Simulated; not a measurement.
Excited configurations of Np LXXIV: one electron is placed in a higher orbital outside [Ar] 3d1. The ground configuration is [Ar] 3d2. All-electron calculation, scalar-relativistic Kohn-Sham, BLYP, spin-polarised, spherical densities, finite nucleus; open shells are filled with parallel spins first (spin-orbit coupling, left out, can overturn this in heavy ions); Fermi nuclear charge, rms radius 5.7436 fm. Program: a radial shooting solver on a logarithmic mesh with Libxc functionals. Excitation = E - E(ground); binding = E(ion) - E, where the ion is the core of charge +74; n* = 74/sqrt(2 binding) in atomic units. These energies are relativistic, and a one-electron ion of charge +74 with no core already has n* below n in this formula (scalar-relativistic equation, point nucleus: 4s 3.870, 4d 3.969, 4f 3.986, 5s 4.864, 5p 4.924, 5d 4.963, 5f 4.980, 6s 5.860, 7s 6.858, 7p 6.918, 7d 6.957, 7f 6.974). The quantum defect is therefore taken as that value minus n*, so that it holds no relativistic shift of the bare ion.

outer orbital,excitation (eV),binding (eV),n*,quantum defect,eigenvalue (eV)
4s,3394.9,5754.7,3.598,0.272,-5717.5
4d,4144.4,5005.2,3.858,0.111,-4966.3
4f,4345.4,4804.3,3.938,0.048,-4756.6
5s,5613.9,3535.7,4.590,0.274,-3514.7
5p,5826.0,3323.6,4.735,0.189,-3303.2
5d,5983.1,3166.5,4.851,0.113,-3145.4
5f,6080.2,3069.5,4.927,0.053,-3046.5
6s,6760.3,2389.4,5.584,0.276,-2375.8
7s,7427.2,1722.5,6.577,0.281,-1712.4
7p,7500.8,1648.9,6.722,0.196,-1639.2
7d,7555.7,1594.0,6.837,0.120,-1584.1
7f,7588.5,1561.1,6.908,0.065,-1550.9

The Delta-SCF ionisation energy is 9149.7 eV (NIST Atomic Spectra Database: 9270 eV, theoretical). Self-interaction in the functional shifts the binding energies and quantum defects, so they are the method's values and not measured ones. Open shells are spherical and high-spin; term and fine-structure splittings are not resolved. Spin-orbit splitting is averaged out at the scalar-relativistic level.

Timing: 14 timed runs behind this needed 0.17 to 0.95 s of wall time each (median 0.2 s), on one thread (processor not recorded).
